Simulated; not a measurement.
Species: Gd+. Configuration: [Kr] 4d10 4f7 5s2 5p5 5d1 6s2 (not the ground configuration).

Method: scalar-relativistic Kohn-Sham, AM05, spin-polarised, spherical densities, point nucleus; open shells are filled with parallel spins first (spin-orbit coupling, left out, can overturn this in heavy ions); computed with a radial shooting solver on a logarithmic mesh with Libxc functionals.

Energy parts (eV):
| part | energy |
|---|---|
| total | -306484.51 |
| kinetic | 329067.98 |
| electron-nucleus | -747183.63 |
| Hartree | 118197.63 |
| exchange-correlation | -6566.49 |

Orbitals (lengths in bohr, moments of r in powers of bohr; <r^-3> diverges for s and p1/2):
orbital  occ.  eigenvalue (eV)      <r>      <r^2>  <r^-3>
1s up       1        -50071.76  0.02192  0.0006555       -
1s down     1        -50071.68  0.02192  0.0006555       -
2s up       1        -8277.671  0.09333    0.01029       -
2s down     1        -8277.493  0.09333    0.01029       -
2p up       3        -7369.323  0.08240   0.008288   11410
2p down     3        -7369.160  0.08239   0.008287   11410
3s up       1        -1844.042   0.2447    0.06841       -
3s down     1        -1841.206   0.2445    0.06829       -
3p up       3        -1562.703   0.2433    0.06859    2391
3p down     3        -1559.872   0.2430    0.06843    2397
3d up       5        -1190.713   0.2214    0.05761   322.7
3d down     5        -1188.494   0.2211    0.05743   323.6
4s up       1        -382.1643   0.5533     0.3455       -
4s down     1        -375.9335   0.5532     0.3455       -
4p up       3        -289.4097   0.5857     0.3902   536.2
4p down     3        -283.2195   0.5857     0.3902   535.1
4d up       5        -161.1481   0.6363     0.4696   60.51
4d down     5        -154.9653   0.6367     0.4705   60.32
5s up       1         -62.3638    1.313      1.935       -
5s down     1         -57.8697    1.332      1.993       -
5p up       3         -39.1480    1.517      2.603   78.92
5p down     2         -35.3559    1.552      2.731   73.91
4f up       7         -22.1853   0.8392     0.9045   8.283
4f down     0         -16.2859   0.8699     0.9945   8.032
5d up       1         -11.8673    2.253      5.940   4.549
6s up       1         -10.9750    3.379      12.80       -
6s down     1         -10.1646    3.546      14.07       -
5d down     0          -9.7475    2.458      7.145   3.652
6p up       0          -6.7173    4.237      20.20   8.987
6p down     0          -6.3230    4.429      22.04   7.809

The highest occupied level is 6s down at -10.165 eV. The configuration is held as typed, so some empty levels lie below it. Spin moment in Bohr magnetons: 9. The density falls to 0.001 e/bohr^3 at r = 4.84 bohr. Summed over all electrons, <r^2> = 65.27 bohr^2, which gives a Langevin (diamagnetic) susceptibility term of -51.7 x 10^-6 cm^3/mol.

Run time: the calculation behind this took 0.44 s of wall time on one thread (processor not recorded).
